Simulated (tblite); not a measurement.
**Question.** Write a Z-matrix for `CO[SiH]OCC(Cl)Cl` [radical] as optimised with GFN2-xTB. (Doublet state.)

**Answer.** 
Z-matrix in Å and degrees, rows numbered from 1:
```
C 
O   1  1.3927
Si  2  1.6327  1  129.99
O   3  1.6202  2  105.34  1  -179.77
C   4  1.3970  3  127.98  2    38.85
C   5  1.5194  4  108.46  3  -146.94
Cl  6  1.7717  5  110.44  4   -65.34
Cl  6  1.7737  5  109.92  4   173.49
H   1  1.0908  2  108.03  3  -168.48
H   1  1.0924  2  111.11  3   -48.69
H   1  1.0928  2  110.65  3    72.03
H   3  1.4597  2  110.25  1   -58.32
H   5  1.0954  4  110.90  3   -27.61
H   5  1.0963  4  109.61  3    92.99
H   6  1.0919  5  111.16  4    53.84
```

Si3 (silicon bonded to 2 O and H) is pyramidal (angles 112.4°, 110.2° and 105.3°, sum 327.9°, 0.52 Å off the plane of its three neighbours). Of the pairs four or more bonds apart, O2···H13 is among the closest relative to their van der Waals radii: 2.60 Å, 96 % of the sum of Bondi's values.

The geometry is computed with GFN2-xTB (gas phase). This method treats the open shell by occupation alone, without spin polarisation.

Point group: C1 (no symmetry element, even within 0.4 Å). Its lowest GFN2-xTB frequency is 6i cm⁻¹, too small to tell a flat minimum from a shallow saddle. Torsions: C1–O2–Si3–O4 180°, O2–Si3–O4–C5 39°, Si3–O4–C5–C6 -147°, O4–C5–C6–Cl7 -65°. 3 starts were optimised and ended at 0.00, 0.01 and 0.81 kcal/mol (GFN2-xTB); the lowest of these is shown.

One conformer stands for the species.

Wall time of the runs with 15 atoms in the input: GFN2-xTB harmonic vibrations run, 0.68 s; GFN2-xTB geometry optimisation, 1.3 s. They ran on one thread of Arm Neoverse V1. This isn't a like-for-like benchmark. The hosts were shared with other jobs, which can slow a run.
